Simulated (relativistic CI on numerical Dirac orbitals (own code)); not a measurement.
## Slater and spin-orbit integrals, Bk93+

These numbers are calculated, not measured: Dirac-Coulomb-Breit CI, separate exchange-only KLI orbitals for each configuration, a model potential for QED, unscaled Slater integrals (own radial code, finite nucleus).

Slater integrals F^k, G^k are unscaled and averaged over j, outside the closed core 1s2; ζ comes from projecting the Hamiltonian with its Breit term on Σ l·s of the shell.

- 2s.2p: G^1(2s,2p) = 2.1752e+06, ζ(2p) = 2.8959e+07 cm⁻¹; <r>(2s) = 0.05022, <r^2>(2s) = 0.003051, <r>(2p) = 0.04674, <r^2>(2p) = 0.002707 (bohr units).
- 2p2: F^2(2p,2p) = 1.9515e+06, ζ(2p) = 2.8938e+07 cm⁻¹; <r>(2p) = 0.04677, <r^2>(2p) = 0.00271 (bohr units).
- 2p.3s: ζ(2p) = 2.9187e+07, G^1(2p,3s) = 228840 cm⁻¹; <r>(2p) = 0.04666, <r^2>(2p) = 0.002698, <r>(3s) = 0.1204, <r^2>(3s) = 0.01672 (bohr units).

Averages of the first 10 configurations, taken without configuration mixing, which lowers the lowest level and can move excited configurations by several eV; other configurations of the list can lie among them:

```csv
Configuration,Parity,States,Average energy above the lowest level (eV)
2s2,even,1,13.0
2s.2p,odd,12,3911.4
2p2,even,15,7901.6
2p.3s,odd,12,25221.4
2p.3p,even,36,26387.0
2s.3s,even,4,21272.6
2s.3p,odd,12,22449.2
2s.3d,even,20,23255.6
2s.4s,even,4,28422.0
2s.4p,odd,12,28908.0
```

Time and hardware: the calculation behind this took 0.63 s (wall time) on one thread (processor not recorded).
